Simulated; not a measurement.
Correlation energies from several functionals, in hartree. Species: Hs2+ [Rn] 5f14 6d5 7s1; Hs+ [Rn] 5f14 6d5 7s2. Method: non-relativistic Kohn-Sham, exchange-only PBE, spin-polarised, spherical densities, point nucleus; computed with a radial shooting solver on a logarithmic mesh with Libxc functionals. Every spin shell is full or empty, so the densities are truly spherical. Functionals are evaluated on that one density, not self-consistently.

functional	Hs2+	Hs+
PW92	-11.557	-11.617
VWN5	-11.602	-11.662
PZ	-11.567	-11.628
Wigner	-5.6337	-5.7264
Chachiyo	-11.440	-11.498
PBE	-6.9894	-7.0198
LYP	-5.8870	-5.9380
P86	-7.8080	-7.8544
PW91	-7.4735	-7.5055
AM05	-10.968	-11.019
OP (B88)	-5.8054	-5.8492
SCAN	-7.0453	-7.0903
r2SCAN	-7.0448	-7.0912
B95	-8.7513	-8.7935
Tao-Mo	-6.8652	-6.8960

Cost: two timed runs behind this needed 0.33 s of wall time each, on one thread (processor not recorded).
